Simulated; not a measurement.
Fractional charge and spin in the 7s shell of neptunium: the spin-up occupation runs from 0 to 1 and the spin-down occupation from 0 to 1; the fullest corner is Np, [Rn] 5f(up 2, down 2) 6d(up 0.5, down 0.5) 7s(up 1, down 1). Method: scalar-relativistic Kohn-Sham, PBE, spin-polarised, spherical densities, point nucleus; computed with a radial shooting solver on a logarithmic mesh with Libxc functionals. Energy (eV) above the fullest corner. The planes named below are the two flat planes that join the four corners, with an edge along up + down = one added electron.

down \ up,0,0.5,1
0,19.071,12.186,6.653
0.5,12.186,6.817,2.727
1,6.653,2.727,0.000

Corners above the fullest one (they belong to Np+ and the next ion): (up 1, down 0) 6.653 eV, (up 0, down 1) 6.653 eV, (up 0, down 0) 19.071 eV. With half an added electron in each spin the energy lies 0.164 eV from the planes, and with half an added electron in spin up alone -0.676 eV. The planes are only a guide here: the flat-plane condition holds for ground states with one frontier orbital, while this shell lies below other occupied shells, so the corners above the fullest one are inner-hole states and not the ground states of those ions.

Run times: 6 timed runs behind this took 0.56 to 5.7 s of wall time each (median 0.57 s), on one thread (processor not recorded).
